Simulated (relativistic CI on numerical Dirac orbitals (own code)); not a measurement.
## Line list: Electric-dipole lines, Mc72+

Calculated at this level of theory: Dirac-Coulomb-Breit CI, orbitals from a KLI potential per configuration, model QED, unscaled Slater integrals (own radial code, finite nucleus).

CI space (outside the closed core [Ar] 3d10): 4s²4p⁶4d⁷, 4s²4p⁶4d⁶4f, 4s²4p⁵4d⁸, 4s²4p⁵4d⁷4f, 4s4p⁶4d⁸, 4s4p⁶4d⁷4f, 4s²4p⁶4d⁶5s, 4s²4p⁶4d⁵4f5s, 4s²4p⁶4d⁶5p, 4s²4p⁵4d⁷5s, 4s²4p⁶4d⁶5f, 4s²4p⁶4d⁵5s5p, 4s²4p⁶4d⁶6s, 4p⁶4d⁸4f, 4s4p⁶4d⁷5s, 4p⁶4d⁹, 4p⁵4d¹⁰, 4p⁵4d⁹4f, 4s²4p⁶4d⁵5s², 4s²4p⁶4d⁴4f5s², 4s²4p⁵4d⁵4f5s², 4s4p⁶4d⁵4f5s², 4p⁶4d⁸5s, 4p⁵4d⁹5s, 4p⁵4d⁸4f5s, 4p⁶4d⁷5s², 4p⁶4d⁶4f5s², 4p⁵4d⁸5s², 4p⁵4d⁷4f5s². Double excitations out of closed p, d and f shells are left out; levels of such configurations are missing from the list, as are those of other unlisted configurations, and high levels can miss mixing partners.

```
λ vac (Å)                 Lower                      Upper   A (s⁻¹)        gf  Branching (%)
   19.342   4s²4p⁶4d⁷ ⁴F9/2 [1]   4s²4p⁶4d⁶4f ²F°7/2 [141]  5.54e+12  2.49e+00           41.1
   19.536   4s²4p⁶4d⁷ ⁴F7/2 [4]   4s²4p⁶4d⁶4f ²F°5/2 [281]  5.80e+12  1.99e+00           48.2
   19.584   4s²4p⁶4d⁷ ²D5/2 [3]   4s²4p⁶4d⁶4f ²P°3/2 [155]  1.46e+13  3.37e+00           78.3
   19.634   4s²4p⁶4d⁷ ⁴F9/2 [1]   4s²4p⁶4d⁶4f ⁴D°7/2 [127]  8.42e+12  3.89e+00           75.7
   19.674   4s²4p⁶4d⁷ ⁴P5/2 [7]   4s²4p⁶4d⁶4f ⁴P°3/2 [297]  1.55e+13  3.61e+00           92.5
   19.712   4s²4p⁶4d⁷ ⁴F7/2 [4]   4s²4p⁶4d⁶4f ⁴F°7/2 [272]  4.89e+12  2.28e+00           36.7
   19.746   4s²4p⁶4d⁷ ²P3/2 [2]   4s²4p⁶4d⁶4f ²P°1/2 [137]  1.52e+13  1.78e+00           99.9
   19.764   4s²4p⁶4d⁷ ²D5/2 [3]   4s²4p⁶4d⁶4f ²D°5/2 [146]  1.44e+13  5.05e+00           90.9
   19.775   4s²4p⁶4d⁷ ⁴F9/2 [1]   4s²4p⁶4d⁶4f ⁴F°9/2 [119]  8.40e+12  4.92e+00           99.9
   19.791   4s²4p⁶4d⁷ ⁴F9/2 [1]   4s²4p⁶4d⁶4f ⁴F°9/2 [118]  6.67e+12  3.92e+00           99.9
   19.857   4s²4p⁶4d⁷ ⁴F9/2 [5]   4s²4p⁶4d⁶4f ⁴F°7/2 [272]  7.67e+12  3.63e+00           57.5
   19.862   4s²4p⁶4d⁷ ²P3/2 [2]   4s²4p⁶4d⁶4f ²D°3/2 [134]  9.77e+12  2.31e+00           84.3
   19.871   4s²4p⁶4d⁷ ²D5/2 [3]   4s²4p⁶4d⁶4f ²F°7/2 [141]  7.91e+12  3.75e+00           58.7
   19.906  4s²4p⁶4d⁷ ²F7/2 [10]   4s²4p⁶4d⁶4f ²G°7/2 [298]  4.68e+12  2.22e+00           40.1
   19.941   4s²4p⁶4d⁷ ²P3/2 [2]   4s²4p⁶4d⁶4f ²D°5/2 [128]  8.27e+12  2.96e+00           94.7
   19.973  4s²4p⁶4d⁷ ²F5/2 [11]   4s²4p⁶4d⁶4f ²G°7/2 [298]  5.42e+12  2.59e+00           46.5
   20.019  4s²4p⁶4d⁷ ²D3/2 [12]   4s²4p⁶4d⁶4f ²F°5/2 [318]  7.37e+12  2.66e+00           85.2
   20.037   4s²4p⁶4d⁷ ⁴F9/2 [1]  4s²4p⁶4d⁶4f ⁴G°11/2 [108]  9.24e+12  6.68e+00           99.9
   20.088  4s²4p⁶4d⁷ ²H11/2 [9]  4s²4p⁶4d⁶4f ²H°11/2 [268]  3.05e+12  2.22e+00           82.7
   20.124  4s²4p⁶4d⁷ ²H11/2 [9]  4s²4p⁶4d⁶4f ²H°11/2 [265]  5.82e+12  4.24e+00           83.7
   20.140   4s²4p⁶4d⁷ ⁴F9/2 [1]  4s²4p⁶4d⁶4f ⁴G°11/2 [106]  2.38e+12  1.73e+00           99.8
   20.149   4s²4p⁶4d⁷ ⁴F7/2 [4]   4s²4p⁶4d⁶4f ⁴G°9/2 [243]  6.73e+12  4.10e+00           80.2
   20.160   4s²4p⁶4d⁷ ⁴P3/2 [6]   4s²4p⁶4d⁶4f ²F°5/2 [254]  5.36e+12  1.96e+00           60.8
   20.187  4s²4p⁶4d⁷ ²H11/2 [9]  4s²4p⁶4d⁶4f ²I°13/2 [258]  9.55e+12  8.17e+00          100.0
   20.260  4s²4p⁶4d⁷ ²F7/2 [10]   4s²4p⁶4d⁶4f ²F°7/2 [273]  4.49e+12  2.21e+00           51.3
   20.338   4s²4p⁶4d⁷ ⁴F9/2 [5]  4s²4p⁶4d⁶4f ²H°11/2 [242]  6.26e+12  4.66e+00           86.5
   20.341   4s²4p⁶4d⁷ ⁴P5/2 [7]   4s²4p⁶4d⁶4f ⁴D°7/2 [248]  4.31e+12  2.14e+00           50.1
   25.680   4s²4p⁶4d⁷ ⁴P5/2 [7]   4s²4p⁶4d⁶4f ⁴D°7/2 [176]  2.62e+12  2.07e+00           91.8
   25.974  4s²4p⁶4d⁷ ²H11/2 [9]  4s²4p⁶4d⁶4f ²I°13/2 [170]  1.96e+12  2.78e+00          100.0
   26.085   4s²4p⁶4d⁷ ⁴F9/2 [1]   4s²4p⁶4d⁶4f ⁴G°11/2 [40]  1.63e+12  1.99e+00          100.0
```

Terms are leading LS components. Brackets give the number of a level in order of energy, since labels repeat. The list gives strong lines, with weight on those to low levels, without lines whose two gauges differ by over a factor of 2.5, among the lowest 400 of 10512 levels, so that lines to higher ones, which can be the strongest, are missing. Levels whose partners in the same complex of configurations lie outside the list can be far off, and so can their lines. Rates are taken at the computed energies, electric ones in the length gauge.

At this charge energies of transitions that change n are usually good to better than 1 %, and those within a shell (Δn = 0) to a few per cent.

LS names give the leading component of a level, which can be under half, so a name can repeat, a term be missing and a line seem to break the LS rules.

Timing: the run behind this took 15 s of wall time on one thread of Arm Neoverse V1. The host was shared with other jobs, which can slow a run.
